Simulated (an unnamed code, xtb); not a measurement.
**Relative energy of two structures of AlH4NSi2**

Structure I is a singlet given by its coordinates and structure II is a singlet given by its coordinates. Both are isolated molecules in the gas phase, relaxed with PBE-D3(BJ)/def2-SVP.

I (Å):

```xyz
8

Al   -0.5229   -1.6295   -0.0037
N    -1.6315    0.8175   -1.7971
Si   -0.8579   -0.5788   -2.4398
Si   -0.8258    0.7531   -0.1721
H    -2.2232    1.5364   -2.2235
H    -1.9033   -2.4309   -0.2305
H     0.7833   -2.2696    0.6595
H     0.3746    1.6971   -0.2596
```

Close contacts (Å): Al1–Si3 2.67, Al1–Si4 2.41, N2–Si3 1.72, N2–Si4 1.81, Si3–Si4 2.63, Al1–H6 1.61, Al1–H7 1.60, N2–H5 1.02, Si4–H8 1.53.

II (Å):

```xyz
8

Al   -0.1863   -0.2994   -1.5609
N    -0.4720   -1.5544   -0.2082
Si   -1.5314    1.3909   -0.3741
Si   -0.7786   -0.2987    0.9453
H    -0.6477    2.5450    0.0957
H    -0.5683   -0.7319    2.3834
H     0.6826   -0.6512   -2.8558
H    -0.4299   -2.5669   -0.0607
```

Close contacts (Å): Al1–N2 1.87, Al1–Si3 2.46, Al1–Si4 2.58, N2–Si4 1.73, Si3–Si4 2.27, Al1–H7 1.60, N2–H8 1.02, Si3–H5 1.53, Si4–H6 1.52.

Task: Which of the two would you expect CCSD(T)/def2-SVP + ΔMP2/def2-TZVPP electronic energies to favour?

Result: Structure II; the calculation gives E(II) − E(I) = −14.0 kcal/mol.

The same difference at several levels:

```csv
level,geometry,E(II) − E(I) (kcal/mol),departure from the last row (kcal/mol),"job, with rough time for the two"
PBE-D3(BJ)/def2-SVP,PBE-D3(BJ)/def2-SVP,−13.8,+0.3,"optimisation, 19 s"
HF/def2-SVP,PBE-D3(BJ)/def2-SVP,−16.9,−2.9,part of the CCSD(T) run
MP2/def2-SVP,PBE-D3(BJ)/def2-SVP,−15.5,−1.5,part of the CCSD(T) run
CCSD(T)/def2-SVP,PBE-D3(BJ)/def2-SVP,−12.1,+2.0,single point
CCSD(T)/def2-SVP + ΔMP2/def2-TZVPP,PBE-D3(BJ)/def2-SVP,−14.0,,"single point, 19 s"
```

None of the levels shown reverses the order. The largest departure from CCSD(T)/def2-SVP + ΔMP2/def2-TZVPP is that of HF/def2-SVP, 2.9 kcal/mol. Levels run at GFN2-xTB geometries aren't shown. The last row adds to CCSD(T) the change of the MP2 difference between the two basis sets, here −2.0 kcal/mol.

With harmonic frequencies from PBE-D3(BJ)/def2-SVP (ideal gas, rigid rotor, one conformer each, 1000 K, 1 atm): on the last row, ΔE + ΔZPE = −13.4, ΔH = −13.7, ΔG = −11.4 kcal/mol.

The T1 diagnostic of structures I and II is large, so the coupled-cluster value is less sure. The correlated steps freeze 16 core orbitals. Codes used: unnamed code; the last row on 1 thread of Intel(R) Xeon(R) 6975P-C (Granite Rapids) on a shared host.

Timing: 12 timed runs behind this (inputs of 8 atoms), on one thread of Intel Xeon 6975P-C (Granite Rapids). The machines were shared, so the times are rough. The unnamed code was a development build.
